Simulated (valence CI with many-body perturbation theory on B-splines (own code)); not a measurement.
Results of a calculation; reference values are marked as such.
**Hyperfine factors and g values of Fr36+**

Level of theory: valence CI with perturbative core correlation (CI+MBPT): five valence electrons over a frozen Dirac-Fock core [Kr] 4d10, radial functions for each j: 7 s, 7 p, 7 d, 7 f, 4 g, 2 h, with the one-electron correlation potential Σ1 (screened to all orders), the two-electron term Σ2, the three-electron term Σ3, Breit, model QED; selected single and double excitations, second order for the rest, scaled by the run's own slope (own B-spline code, finite nucleus).

No measured spectrum was set against this ion. As an estimate, large intervals hold to a few tenths of a per cent, small ones and those within an open d or f shell to about a per cent. Among the levels kept, up to 960 cm⁻¹ of a level comes from second order outside the variational space, and about a tenth of that is noise between levels of different J, which matters for small intervals. Only levels of the ground parity were solved; by the run's estimate the other parity begins above the list, which can be wrong where configurations are misplaced.

A/g_I is the dipole constant over the nuclear g factor μ/I (μ in nuclear magnetons, uniformly magnetised nucleus), B/Q the quadrupole constant per barn. Both hold the static response of the core; the bare values leave it out. Large factors of s and p1/2 electrons are usually good to 5 to 10 %; those of open d and f shells near neutrality can be off by tens of per cent, and small factors of p3/2, d and f electrons come from cancelling terms and can be off by a factor of two or in sign, in half-filled shells by more. B is blank for J = 1/2, where it vanishes, and for nearly pure S terms. Energies count from the lowest level.

Levels are named by their leading jj configuration (3d3/2^4 stands for four electrons in 3d with j = 3/2), which in mixed levels can hold well under half, so a name can repeat and another be missing. Letters in brackets count levels of one name in rising energy.

```tsv
Level	E (eV)	g	A/g_I (MHz)	A/g_I bare	B/Q (MHz/b)	B/Q bare
(4f5/2^5) J=5/2	0.000	0.633	10300	9490	-8840	-8060
(4f5/2^4 4f7/2) J=7/2 [a]	6.214	0.923	6900	6820	-7430	-6780
(4f5/2^4 4f7/2) J=5/2	7.678	0.948	7470	7550	-4920	-4430
(4f5/2^4 4f7/2) J=3/2 [a]	8.309	0.875	8870	8850	-2270	-2010
(4f5/2^4 4f7/2) J=1/2	9.293	-0.299	22900	20200		
(4f5/2^4 4f7/2) J=9/2 [a]	9.845	1.035	6060	6300	-5850	-5360
(4f5/2^4 4f7/2) J=15/2	11.123	1.011	6660	6880	1370	1060
(4f5/2^4 4f7/2) J=11/2 [a]	11.601	1.062	6090	6430	-3670	-3410
(4f5/2^4 4f7/2) J=7/2 [b]	11.994	1.196	4420	5070	-192	-216
(4f5/2^4 4f7/2) J=13/2	12.394	1.051	6290	6610	-2610	-2500
(4f5/2^4 4f7/2) J=9/2 [b]	14.318	1.202	4530	5220	4750	4240
(4f5/2^3 4f7/2^2) J=5/2 [a]	15.825	1.239	3980	4740	-1640	-1540
(4f5/2^4 4f7/2) J=11/2 [b]	16.493	1.202	4630	5320	6970	6220
(4f5/2^3 4f7/2^2) J=9/2 [a]	17.124	0.969	6220	6230	-4370	-3980
(4f5/2^3 4f7/2^2) J=5/2 [b]	17.260	1.062	6310	6680	-6170	-5580
(4f5/2^3 4f7/2^2) J=15/2 [a]	17.478	1.086	5680	6060	-2550	-2460
(4f5/2^3 4f7/2^2) J=3/2 [a]	17.693	0.718	9500	8950	264	200
(4f5/2^3 4f7/2^2) J=11/2 [a]	17.986	1.042	5820	6060	-1760	-1640
(4f5/2^3 4f7/2^2) J=13/2 [a]	18.127	1.036	5970	6200	-3400	-3150
(4f5/2^4 4f7/2) J=3/2 [b]	19.024	1.762	-2560	-605	2800	2490
(4f5/2^3 4f7/2^2) J=1/2 [a]	19.110	0.332	18900	18000		
(4f5/2^3 4f7/2^2) J=17/2 [a]	19.548	1.014	6280	6470	6240	5560
(4f5/2^3 4f7/2^2) J=7/2 [a]	19.691	0.977	6400	6460	-1720	-1620
(4f5/2^3 4f7/2^2) J=7/2 [b]	20.482	0.972	6740	6830	191	235
(4f5/2^3 4f7/2^2) J=9/2 [b]	21.562	1.029	5830	6020	4890	4370
(4f5/2^3 4f7/2^2) J=15/2 [b]	21.666	1.000	6470	6620	621	549
(4f5/2^3 4f7/2^2) J=9/2 [c]	21.686	1.039	6100	6370	-845	-789
(4f5/2^3 4f7/2^2) J=19/2	21.978	1.042	6110	6380	8590	7670
(4f5/2^3 4f7/2^2) J=11/2 [b]	22.423	1.083	5690	6060	848	734
(4f5/2^3 4f7/2^2) J=21/2	22.553	1.052	6120	6430	11300	10100
(4f5/2^3 4f7/2^2) J=5/2 [c]	22.556	1.015	6000	6160	1850	1680
(4f5/2^3 4f7/2^2) J=13/2 [b]	22.877	0.968	6870	6960	-3360	-2990
(4f5/2^3 4f7/2^2) J=17/2 [b]	22.949	1.008	6600	6810	-282	-254
(4f5/2^3 4f7/2^2) J=3/2 [b]	23.348	1.309	-86.5	463	5040	4540
(4f5/2^3 4f7/2^2) J=13/2 [c]	23.426	1.068	6020	6380	2150	1880
(4f5/2^3 4f7/2^2) J=5/2 [d]	23.464	0.939	7530	7580	3310	2970
(4f5/2^3 4f7/2^2) J=7/2 [c]	23.706	1.390	2170	3290	4000	3570
(4f5/2^3 4f7/2^2) J=9/2 [d]	24.457	1.086	5640	6030	1050	940
(4f5/2^3 4f7/2^2) J=11/2 [c]	24.734	1.042	5880	6130	8050	7220
(4f5/2^3 4f7/2^2) J=15/2 [c]	25.004	1.101	5350	5750	2120	1830
```

The run behind this took 6.7 min on one thread of Intel Xeon at 2.3 GHz. The host was shared with other jobs.
